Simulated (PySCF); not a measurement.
Computed data sheet: `C[CH2][Sn]([CH2]C)([N]=C=O)[N]=C=O` (SnEt2(NCO)2)

SnEt2(NCO)2, C₆H₁₀N₂O₂Sn.
Geometry (PBE0-D3(BJ)/def2-SVP, Å), atoms numbered from 1 in this order:
```xyz
21
C6H10N2O2Sn angstrom
Sn     0.290   -0.012    0.240
C     -0.077   -0.034    2.346
C     -1.569    0.039    2.638
H      0.471    0.816    2.782
H      0.377   -0.955    2.743
H     -1.758    0.028    3.724
H     -2.015    0.959    2.232
H     -2.109   -0.814    2.200
C      2.171    0.023   -0.780
C      1.982    0.044   -2.290
H      2.735   -0.862   -0.447
H      2.714    0.911   -0.421
H      2.955    0.059   -2.807
H      1.435   -0.843   -2.643
H      1.420    0.933   -2.615
N     -0.745    1.598   -0.463
C     -1.629    2.126   -1.085
O     -2.472    2.688   -1.673
N     -0.713   -1.627   -0.492
C     -1.465   -2.220   -1.217
O     -2.186   -2.841   -1.900
```

**PBE0-D3(BJ)/def2-SVP geometry optimisation, gas phase, def2 core potentials past Kr (PySCF)**

- Rotational constants A, B, C: 0.613, 0.604, 0.568 GHz

**PBE0/def2-SVPD ground state and vertical TDDFT (core frozen in the response) (PySCF)**

* Dipole moment: 6.31 D
* HOMO energy: -7.90 eV
* LUMO energy: -0.53 eV
* HOMO–LUMO gap: 7.37 eV
* Lowest singlet excitation: 6.30 eV (197 nm, f = 0.001)
* Strongest line among the 10 lowest singlet transitions: S2 at 6.52 eV (190 nm, f = 0.190)
* Lowest triplet excitation (Tamm–Dancoff): 5.62 eV
* Static isotropic polarisability: 127.6 au

B3LYP/pcSseg-1 (def2-TZVP on Sn) ground state and GIAO shieldings (PySCF):

- 13C chemical shifts (computed TMS as zero) by class: 130.8 (C17/C20), 16.1 (C2/C9), 10.3 (C3/C10) ppm
- 1H chemical shifts (computed TMS as zero) by class: 1.49 (H6/H7/H8/H13/H14/H15), 1.06 (H4/H5/H11/H12) ppm
- Isotropic shieldings of nuclei other than C and H, by class: 220 (N16/N19), 199 (O18/O21) ppm

Monoisotopic mass from the formula: 261.9764 u.

The polarisability is 18.90 Å³ as a volume (1 au = 0.148185 Å³). The dipole equals about 21.0 × 10⁻³⁰ C·m (1 D = 3.33564 × 10⁻³⁰ C·m). No computed singlet falls in the visible range (750 to 380 nm, 1.65 to 3.26 eV); S1 lies 3.04 eV above its blue end. The vertical singlet–triplet gap S1 − T1 is 0.68 eV (TDDFT singlet less Tamm–Dancoff triplet; S1: HOMO→LUMO+1, weight 0.92; T1: HOMO→LUMO, weight 0.75). The principal polarisabilities are 116.0, 131.8 and 134.9 au; their mean is the isotropic value. With B = h/(8π²I), that is 505.379 GHz u Å² over I, the principal moments of inertia are 824.9, 837.0 and 889.2 u Å² (most abundant isotopes); the inertial defect Ic − Ia − Ib is -772.7 u Å² (zero for a rigid planar frame, negative otherwise).

Atoms past krypton carry effective core potentials; spin–orbit coupling is left out. Atoms bound to Sn lack the heavy atom's spin–orbit term in their shielding, so their NMR values are less reliable.

For the geometry optimisation (PBE0-D3(BJ)/def2-SVP), the run took 14 min wall on one thread of an Arm Neoverse N1, shared host, and the process peaked at 1.1 GiB of memory.

One conformer stands for the species.
